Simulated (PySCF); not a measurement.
Dy(II) with different ligands

Computed with PySCF 2.14.0, PBE0, def2-SVP on the ligands, density fitting, scalar-relativistic core potentials, no spin-orbit coupling, vacuum. The metal has lcecp-0-SVP with ECP56. Each complex is relaxed within the symmetry of a template of the same shape. Distances are means of the shortest metal–ligand contacts, charges and spins Mulliken's; removal energies are rigid, with the ligand's formal charge and no counterpoise, so too large; for an anion taken off a cation in vacuum most of it is the attraction of opposite charges, and multiply charged cations can part far more cheaply with an electron moved from ligand to metal. lcecp potentials hold a fixed number of 4f electrons in the core, out of states, spins and gaps. Ligands: NC cyanide bound by N, NCS thiocyanate bound by N.

```tsv
complex	point group	M–first ligand (Å)	charge on M (e)	dipole (D)	removal of one first-named ligand (eV)	strongest infrared band, degenerate modes summed (cm⁻¹)	unstable modes (below −25 cm⁻¹)
DyI2	D∞h	2.977	0.79	0.03	6.67	178	0
Dy(CH3)2	C2v	2.520	0.77	5.97	8.16	383	0 (lowest -16 cm⁻¹, within noise)
Dy(NCS)2	C2v	2.325	1.13	5.65	6.91	2101	0
Dy(SH)2	C2	2.722	0.69	7.38	7.73	272	0
Dy(OH)2	C2v	2.143	0.87	2.91	9.90	451	0
Dy(NC)2	C2v	2.429	0.92	1.19	7.51	–	1 (soft)
```

Q: What does the calculation give for Dy(OCH3)2?

A: point group: C2v, M–first ligand (Å): 2.151, charge on M (e): 0.97, dipole (D): 3.93, removal of one first-named ligand (eV): 8.73, strongest infrared band, degenerate modes summed (cm⁻¹): 1225, unstable modes (below −25 cm⁻¹): 0 (lowest -20 cm⁻¹, within noise).
```xyz
11

Dy    0.0000    0.0000   -0.2754
O     2.0110    0.0000    0.4884
C     3.2278    0.0000    1.1203
H     4.0836    0.0000    0.4089
H     3.3784    0.8874    1.7744
H     3.3784   -0.8874    1.7744
O    -2.0110    0.0000    0.4884
C    -3.2278    0.0000    1.1203
H    -4.0836    0.0000    0.4089
H    -3.3784   -0.8874    1.7744
H    -3.3784    0.8874    1.7744
```

Members with unstable modes aren't minima as they stand: saddle points kept by symmetry or, where the modes are soft, flat surfaces and noise. One start shape was tried for each, so a minimum needn't be the lowest isomer. Oxidation states forced by the potential, rare, strongly oxidising or of another configuration in reality: DyI2, Dy(CH3)2, Dy(NCS)2, Dy(SH)2, Dy(OCH3)2, Dy(OH)2, Dy(NC)2.

Run times: 28 timed runs behind this (inputs of 3 to 11 atoms) took 0.4 s to 2.8 min of wall time each (median 18 s), on 2 threads of Arm Neoverse V1 or Arm Neoverse V2. The hosts were shared with other jobs.
